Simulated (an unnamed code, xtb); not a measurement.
Isomers of C3H13BSSi in order of energy

4 gas-phase structures of C3H13BSSi, from a drawn sample of its isomers (lower ones may exist). Each was relaxed with GFN2-xTB; where two conformers were screened, the lower at r2SCAN-D4/def2-SVP is listed:

A. `CC[BH2-][S@+](C)[SiH3]`, a singlet
B. `C[BH2-][S@+]([SiH3])CC`, a singlet
C. `C[S+](C)[BH2-]C[SiH3]`, a singlet
D. `[BH3-][S@+](C)CC[SiH3]`, a singlet

Task: Estimate their order in r2SCAN-D4/def2-SVP energy at these geometries, lowest first.

Result: Calculated order at r2SCAN-D4/def2-SVP: B (0.0), A (2.7), C (7.5), D (16.6) kcal/mol.

Energies above the lowest of each column, in kcal/mol; the last columns are at B3LYP/def2-SVP geometries (a dash: not run or not comparable):

```tsv
structure	GFN2-xTB	HF/STO-3G	r2SCAN-D4/def2-SVP	B3LYP/def2-SVP	CCSD(T)/def2-SVP + ΔMP2/def2-TZVPP
B	0.0	0.0	0.0	0.0	0.0
A	2.7	0.5	2.7	2.2	2.3
C	23.2	8.1	7.5	7.5	6.3
D	15.7	13.2	16.6	15.9	–
```

Every level run on B puts it lowest or level with the lowest. Flexible structures stand in one conformer each, not always the lowest. Frequencies (GFN2-xTB) were run for A, B, C alone. ΔMP2 is the change of the MP2 energy from the smaller to the larger basis.

Over these structures GFN2-xTB departs from r2SCAN-D4/def2-SVP by 6.0 kcal/mol on average once a common shift is removed. The r2SCAN-D4/def2-SVP energy: about 1.9 s on a shared host (unnamed code).

Hardware used for the timed runs behind this: 4 threads of Arm Neoverse V2. The machines were shared with other jobs. The unnamed code was a development build.
